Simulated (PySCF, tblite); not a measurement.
Isomers of C5H10FO (doublet state). Computed with GFN2-xTB (tblite): harmonic, unscaled wavenumbers at the GFN2-xTB geometry, gas phase. Against measured fundamentals such values can be off by several per cent, at times by over 20. One conformer each. Open shells enter through the occupations alone, without spin polarisation, and single modes of such species can be off by tens of per cent.

Electronic energies: B3LYP/pcH-1 single points on the GFN2-xTB geometries (PySCF, gas phase).

```csv
SMILES,"electronic energy, lowest = 0 (kcal/mol)"
C[C@H](O)[CH]CCF,4.9
C[C@H](O)C[CH]CF,4.1
CCC[C](O)CF,0.0
CCC[C@H](O)[CH]F,13.0
```

Q: How do GFN2-xTB zero-point energies change the relative energies?

A: 
```json
{"SMILES": "CCC[C](O)CF", "ZPE (kcal/mol)": "88.4", "of it from modes above 1550 cm⁻¹": "43.5", "electronic (kcal/mol)": "0.0", "with ZPE, lowest = 0 (kcal/mol)": "0.0", "lowest mode (cm⁻¹)": "55", "rings": "0"}
{"SMILES": "C[C@H](O)C[CH]CF", "ZPE (kcal/mol)": "87.9", "of it from modes above 1550 cm⁻¹": "43.5", "electronic (kcal/mol)": "4.1", "with ZPE, lowest = 0 (kcal/mol)": "3.6", "lowest mode (cm⁻¹)": "58", "rings": "0"}
{"SMILES": "C[C@H](O)[CH]CCF", "ZPE (kcal/mol)": "87.9", "of it from modes above 1550 cm⁻¹": "43.5", "electronic (kcal/mol)": "4.9", "with ZPE, lowest = 0 (kcal/mol)": "4.3", "lowest mode (cm⁻¹)": "41", "rings": "0"}
{"SMILES": "CCC[C@H](O)[CH]F", "ZPE (kcal/mol)": "88.2", "of it from modes above 1550 cm⁻¹": "43.7", "electronic (kcal/mol)": "13.0", "with ZPE, lowest = 0 (kcal/mol)": "12.8", "lowest mode (cm⁻¹)": "53", "rings": "0"}
```

The zero-point energies span 0.5 kcal/mol, from `C[C@H](O)[CH]CCF` to `CCC[C](O)CF`. The order is unchanged.

Q: And how do the electronic energies of GFN2-xTB itself compare?

A: `CCC[C](O)CF` 0.0; `C[C@H](O)C[CH]CF` 7.6; `C[C@H](O)[CH]CCF` 9.2; `CCC[C@H](O)[CH]F` 10.0 kcal/mol, lowest = 0. Against the energies above, taken from the same isomer `CCC[C](O)CF`, the largest difference is 4.3 kcal/mol.

Q: What do entropy and thermal enthalpy add at 298.15 K and 1 bar (rigid rotor, harmonic oscillator, one conformer each)?

A: 
| SMILES | point group | symmetry number | S (cal/(mol K)) | H − H(0) (kcal/mol) | ZPE + H − H(0) − TS (kcal/mol) |
| --- | --- | --- | --- | --- | --- |
| CCC[C](O)CF | C1 | 1 | 95.5 | 6.32 | 66.3 |
| C[C@H](O)C[CH]CF | C1 | 1 | 93.3 | 6.15 | 66.2 |
| C[C@H](O)[CH]CCF | C1 | 1 | 94.1 | 6.21 | 66.0 |
| CCC[C@H](O)[CH]F | C1 | 1 | 93.1 | 6.19 | 66.6 |

S holds R ln(2S + 1) for the spin.

Wall times with 17 atoms in the input: PySCF (4 runs), 44 s to 2.2 min each. They ran on one thread of various AMD EPYC and Arm Neoverse processors. The times give a sense of scale. The hosts were shared with other jobs.
